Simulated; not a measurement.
**Molecular dynamics of F₃H₄NSi**

Input file:

```yaml
crystal:
  periodic: [false, false, false]
  atoms:
    - { symbol: Si, position_ang: [-0.648258, -0.387048, -0.108764] }
    - { symbol: H, position_ang: [0.694197, -1.34471, 0.542086] }
    - { symbol: F, position_ang: [-0.581632, -1.368195, -1.388836] }
    - { symbol: F, position_ang: [-1.41884, -0.74451, 1.26425] }
    - { symbol: F, position_ang: [-1.741457, 0.669902, -0.700334] }
    - { symbol: H, position_ang: [1.145244, -0.36547, 0.427868] }
    - { symbol: "N", position_ang: [0.77142, 0.796024, 0.045245] }
    - { symbol: H, position_ang: [0.661273, 1.536187, 0.744935] }
    - { symbol: H, position_ang: [1.118155, 1.207821, -0.826449] }
magnetization:
  spin_polarized: true
basis:
  gaussian: { orbitals: def2-SVP }
hamiltonian:
  xc: b3lyp
  dispersion: d4
md:
  timestep: 0.5
  n_steps: 200
  ensemble: nve
  temperature: 100.0
  initial_velocities: maxwell_boltzmann
  seed: 8794
```

Command:

```bash
$ dft run input.yaml --threads 2 --pin off --max-ram 3072MiB --backend cpu --events-out ev --progress --plain --runs-dir out
```

It starts at the highest image of a converged band. Of that band: Neighbouring images differ by up to 1.8 eV, so the band resolves the path poorly. A vibrational analysis at the climbing image gives one clearly imaginary mode, 1470i cm⁻¹: a first-order saddle point.

Output, in part (step lines, the closing report, with atoms numbered from 0):

```
md step     0: t =     0.00 fs  T =   100.0 K  F+E_penalty+E_count = -17577.32438951 eV  E_kin = 0.090482 eV  conserved = -17577.23390752 eV  (27 SCF iters)
md step     1: t =     0.50 fs  T =    98.9 K  F+E_penalty+E_count = -17577.32335724 eV  E_kin = 0.089459 eV  conserved = -17577.23389817 eV  (25 SCF iters)
md step     2: t =     1.00 fs  T =    95.9 K  F+E_penalty+E_count = -17577.32067504 eV  E_kin = 0.086803 eV  conserved = -17577.23387252 eV  (25 SCF iters)
md step     3: t =     1.50 fs  T =    91.6 K  F+E_penalty+E_count = -17577.31674959 eV  E_kin = 0.082911 eV  conserved = -17577.23383841 eV  (26 SCF iters)
md step     4: t =     2.00 fs  T =    86.6 K  F+E_penalty+E_count = -17577.31212171 eV  E_kin = 0.078317 eV  conserved = -17577.23380500 eV  (25 SCF iters)
md step     5: t =     2.50 fs  T =    81.3 K  F+E_penalty+E_count = -17577.30732239 eV  E_kin = 0.073542 eV  conserved = -17577.23378008 eV  (25 SCF iters)
md step     6: t =     3.00 fs  T =    76.2 K  F+E_penalty+E_count = -17577.30275202 eV  E_kin = 0.068985 eV  conserved = -17577.23376699 eV  (24 SCF iters)
md step     7: t =     3.50 fs  T =    71.7 K  F+E_penalty+E_count = -17577.29862031 eV  E_kin = 0.064855 eV  conserved = -17577.23376563 eV  (24 SCF iters)
[... lines left out ...]
Total energy: -17579.04725528 eV, -646.0180711253 hartree
Atom 0 at    -0.758910    -0.082770    -0.216591 Å, force     1.427256    -0.428440     1.038529 eV/Å
Atom 1 at     2.605834    -7.229922     2.661137 Å, force    -0.178663     0.316940    -0.146621 eV/Å
Atom 2 at    -0.378685    -1.195609    -1.294768 Å, force    -0.187479    -0.772522     0.201376 eV/Å
Atom 3 at    -1.256042    -0.649028     1.233623 Å, force     0.524724    -0.165409    -0.809599 eV/Å
Atom 4 at    -2.063188     0.612194    -0.727848 Å, force    -1.110174     1.094042    -0.655496 eV/Å
Atom 5 at     2.946416    -7.836690     2.941238 Å, force     0.178512    -0.316869     0.146547 eV/Å
Atom 6 at     0.647441     0.894145    -0.161367 Å, force    -0.599148     0.487948     0.563285 eV/Å
Atom 7 at     0.523425     1.798778     0.298561 Å, force     0.057210    -0.041624    -0.126280 eV/Å
Atom 8 at     1.519436     0.495546     0.185688 Å, force    -0.112239    -0.174065    -0.211740 eV/Å
Dipole moment:     0.422102     0.290426     0.256461 e Å
```

The steps, from the saved trajectory:

```tsv
time (fs)	T (K)	potential energy less start (eV)	conserved less start (meV/atom)
0	100	0.000	0.00
3	76	0.022	0.02
6	55	0.041	0.02
9	52	0.044	0.01
12	43	0.052	0.02
15	61	0.036	0.01
18	99	0.001	0.01
21	150	-0.045	0.03
24	328	-0.206	0.04
27	714	-0.555	0.00
30	1138	-0.939	-0.03
33	1457	-1.228	-0.02
36	1661	-1.412	0.00
39	1790	-1.529	-0.01
42	1877	-1.608	-0.01
45	1952	-1.675	0.00
48	2010	-1.728	0.00
51	2020	-1.737	0.00
54	1996	-1.716	-0.01
57	1931	-1.656	-0.02
60	1812	-1.549	0.00
63	1672	-1.422	0.02
66	1534	-1.297	0.01
69	1458	-1.228	0.01
72	1473	-1.242	0.00
75	1541	-1.303	0.01
78	1630	-1.384	0.01
81	1713	-1.460	-0.01
84	1757	-1.500	-0.02
87	1774	-1.515	-0.01
90	1792	-1.531	0.01
93	1833	-1.567	0.02
96	1905	-1.634	0.00
99	1990	-1.711	-0.03
```

All steps were run. The conserved energy stayed within 0.042 meV per atom of its start (net change -0.026 meV per atom), so the integration is sound. The kinetic energy rose, since the run started high on the potential surface and went downhill. It ends in pieces (F3H2NSi + H2), so much of that is their flight and rotation, not heat. A run of 0.1 ps of so small a system gives no equilibrium averages. The orbitals were unrestricted but ended closed-shell.

Between its relaxed ends the band would form Si1–N7, H2–H6 and break Si1–H2, H6–N7. These pairs go: Si1–N7 1.85 → 1.71 Å, H2–H6 1.08 → 0.75 Å, Si1–H2 1.77 → 8.41 Å, H6–N7 1.28 → 9.55 Å. In the last frame they stand as after the step (other bonds may differ from the relaxed reactants and products). It ends as F3H2NSi + H2. Pairs count as bonded within 1.25 times the sum of covalent radii (0.12 Å more for H–H).

Last frame:

```xyz
9
Properties=species:S:1:pos:R:3
Si -0.759 -0.083 -0.217
H 2.606 -7.230 2.661
F -0.379 -1.196 -1.295
F -1.256 -0.649 1.234
F -2.063 0.612 -0.728
H 2.946 -7.837 2.941
N 0.647 0.894 -0.161
H 0.523 1.799 0.299
H 1.519 0.495 0.186
```

The run took 7.2 min on 2 threads of Intel(R) Xeon(R) Platinum 8375C CPU @ 2.90GHz (Ice Lake) (shared host), peak memory 0.28 GiB.
